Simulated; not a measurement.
The gradient vanishes at this geometry of [SiHCl]+ (point group Cs).

```xyz
3

Si     0.1545    -0.0401     0.5943
H      1.3560    -0.3516    -0.2486
Cl    -1.5106     0.3917    -0.3457
```
Charge +1, spin multiplicity 2.

**Question.** Minimum or saddle, according to frozen-core CCSD(T)/def2-TZVP, unrestricted?

**Answer.** Minimum. Vibrational wavenumbers (cm⁻¹): 637, 682, 2084. At this point <S²> of the reference = 0.76.
